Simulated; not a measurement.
Reactions of C2H8BNSi, SMILES `B[SiH](C)N=C`.

Program: an electronic-structure code. Geometries: PBE0-D4/def2-TZVP. ΔE: electronic, gas phase. CCSD(T)/CBS is the MP2 limit (def2-TZVPP, def2-QZVPP) plus CCSD(T) − MP2 in def2-TZVPP, frozen cores. This one scheme is used for every species. Functionals use def2-TZVPP. One conformer a species, not always the lowest. Close contacts that the SMILES don't draw, and that count in the energies: H···Al 1.92 Å in `B[S][Al]([F])[F]`.

| reaction | ωB97M-V (kJ/mol) | B2PLYP (kJ/mol) | PBE0-D4 (kJ/mol) | CCSD(T)/CBS(def2) (kJ/mol) |
| --- | --- | --- | --- | --- |
| `B[SiH](C)N=C` + `CC` → `B[SiH](C)CC` + `C=N` | 50 | 57 | 48 | 49 |
| `B[SiH](C)N=C` + `O[SiH]([SiH3])Cl` → `BO[SiH]([SiH3])Cl` + `C=N[SiH2]C` | -164 | -167 | -153 | -160 |
| `B[SiH](C)N=C` + `OB[SiH3]` → `B[SiH](C)B[SiH3]` + `C=NO` | 353 | 359 | 332 | 353 |
| `B[SiH](C)N=C` + `O=CO` → `BC(=O)O` + `C=N[SiH2]C` | -33 | -34 | -27 | -29 |
| `B[SiH](C)N=C` + `[F][Al]([F])[SH]` → `B[S][Al]([F])[F]` + `C=N[SiH2]C` | -124 | -121 | -124 | -124 |
| `B[SiH](C)N=C` + `C#CS` → `BSC#C` + `C=N[SiH2]C` | -93 | -87 | -102 | -89 |
| `B[SiH](C)N=C` + `NC1(O)C=N1` → `CNC1(O)C=N1` + `B[SiH2]N=C` | 76 | 74 | 76 | 77 |
| `B[SiH](C)N=C` + `C#CC#CC` → `B[SiH](C)C#C` + `C=NC#CC` | 51 | 56 | 51 | 53 |
| `B[SiH](C)N=C` + `[F][AlH][SH]` → `C[S][AlH][F]` + `B[SiH2]N=C` | 66 | 63 | 63 | 65 |
| `B[SiH](C)N=C` + `[SiH3]S` → `BS[SiH3]` + `C=N[SiH2]C` | -122 | -124 | -119 | -121 |

Largest T1 diagnostic: 0.019, for `BC(=O)O`.

Wall times of runs on species here (5 to 16 atoms): PBE0-D4/def2-TZVPP single point (26 runs), 0.6 to 7.5 s each on 2 to 4 threads; CCSD(T)/def2-QZVPP single point (7 runs), 6.5 s to 8 min each on 2 to 4 threads, plus one NVIDIA H100 GPU for one of the runs. They ran on various AMD EPYC, Arm Neoverse and Intel Xeon processors (where recorded). Some hosts and some GPUs were shared, and the program was a development build.
